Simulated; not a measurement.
The numbers below are computed, except where a source is named.
Rg I, configuration [Rn] 5f14 6d9.75 7s1 7d0.25 (fractional occupations, a model configuration).

Code: a radial shooting solver on a logarithmic mesh with Libxc functionals. Model: Dirac Kohn-Sham, PBE, spin-unpolarised, spherical densities, finite nucleus; open shells fill j = l - 1/2 first; Fermi nuclear charge, rms radius 6.05 fm (estimated from 0.836 A^(1/3) + 0.57 fm).

Energy parts (eV):
total: -1257093.50
kinetic: 1775741.61
electron-nucleus: -3464139.97
Hartree: 450088.63
exchange-correlation: -18783.78

Orbitals (lengths in bohr, moments of r in powers of bohr; <r^-3> diverges for s and p1/2; r(max) is where P^2 peaks; r(90%) holds 90 % of the orbital's charge):
orbital,occ.,eigenvalue (eV),<r^4>,r(90%),r(max),<r^-3>
1s1/2,2,-186714.1,6.627e-08,0.0190,0.005412,-
2s1/2,2,-37756.91,7.993e-06,0.0662,0.03526,-
2p1/2,2,-36796.31,4.174e-06,0.0559,0.02312,-
2p3/2,4,-26497.41,0.00001222,0.0735,0.03495,71560
3s1/2,2,-10081.67,0.0002878,0.162,0.1014,-
3p1/2,2,-9606.046,0.0002320,0.154,0.09223,-
3p3/2,4,-7122.386,0.0005028,0.186,0.1152,19360
3d3/2,4,-6369.543,0.0003030,0.165,0.08712,3507
3d5/2,6,-5940.076,0.0003688,0.173,0.09276,2352
4s1/2,2,-2857.601,0.005420,0.334,0.2246,-
4p1/2,2,-2624.319,0.005220,0.332,0.2188,-
4p3/2,4,-1919.815,0.01015,0.391,0.2609,5652
4d3/2,4,-1554.928,0.009653,0.388,0.2469,999.4
4d5/2,6,-1439.979,0.01134,0.404,0.2577,646.1
4f5/2,6,-960.8223,0.009365,0.387,0.2110,175.2
4f7/2,8,-927.1505,0.01009,0.394,0.2156,158.9
5s1/2,2,-729.0637,0.07947,0.651,0.4483,-
5p1/2,2,-625.2357,0.08696,0.667,0.4525,-
5p3/2,4,-425.4891,0.1687,0.786,0.5320,1594
5d3/2,4,-273.7727,0.2264,0.849,0.5508,253.5
5d5/2,6,-245.3302,0.2690,0.886,0.5734,160.3
5f5/2,6,-67.6364,0.6315,1.09,0.6211,31.43
5f7/2,8,-61.8133,0.7015,1.12,0.6338,27.94
6s1/2,2,-126.8562,1.451,1.34,0.8944,-
6p1/2,2,-90.1927,1.980,1.46,0.9411,-
6p3/2,4,-50.2522,4.778,1.81,1.139,293.9
6d3/2,4,-10.1489,23.10,2.66,1.394,26.37
6d5/2,5.75,-7.3728,35.80,2.96,1.488,14.85
7s1/2,1,-10.1096,84.19,3.73,2.146,-
7d3/2,0.25,-0.2751,472000,32.2,23.48,0.003288

The highest occupied level is 7d3/2 at -0.275 eV. The electron density at the nucleus is 3.199e+07 e/bohr^3. The density falls to 0.001 e/bohr^3 at r = 4.29 bohr.

Empty levels of this run are not shown, since the potential may be unsettled where no density lies.

The run behind this took 0.82 s of wall time on one thread (processor not recorded).
